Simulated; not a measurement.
C3H7BOS can be A, `CBCC(O)=S`, or B, `C=COB(C)S`.

Isolated molecules relaxed with PBE0-D4/def2-TZVP; ΔE leaves out vibrations. CBS: MP2 limit from def2 TZ/QZ plus the TZ coupled-cluster correction, frozen cores. Functionals use def2-TZVPP. B3LYP here is the variant with VWN-RPA as its local correlation; programs differ in this. One conformer a species, not always the lowest.

**Question.** Which is lower in electronic energy at CCSD(T)/CBS, and by how much? (Best estimate.)

**Answer.** The program gave: B, by 46.0 kcal/mol.

**Question.** Give E(B) − E(A) in kcal/mol with B2PLYP, PBE-D4, HF/def2-TZVPP, CCSD(T)/def2-TZVPP, CCSD/def2-TZVPP, r2SCAN-D4, B3LYP-D4. (Estimate.)

**Answer.** Computed: B2PLYP -45.9, PBE-D4 -42.4, HF/def2-TZVPP -49.8, CCSD(T)/def2-TZVPP -46.5, CCSD/def2-TZVPP -47.6, r2SCAN-D4 -44.0, B3LYP-D4 -46.1. None reverses the order clearly.

Largest T1 diagnostic: 0.015.

In def2-TZVPP, CCSD(T) changes the Hartree–Fock value by +3.3 kcal/mol (the triples alone add +1.0 kcal/mol) and MP2 changes it by +4.5 kcal/mol. From PBE to PBE0 (25 % exact exchange), in def2-TZVPP and without D4, E(B) − E(A) moves by −1.5 kcal/mol.

Wall times of runs on species here (13 atoms): PBE-D4/def2-TZVPP single point (2 runs), 2.6 to 3.8 s each; CCSD(T)/def2-TZVPP single point (2 runs), 6.3 to 16 min each. They ran on 4 threads of Arm Neoverse V1 or Intel Xeon Platinum 8375C. The hosts were shared, and the program was a development build.
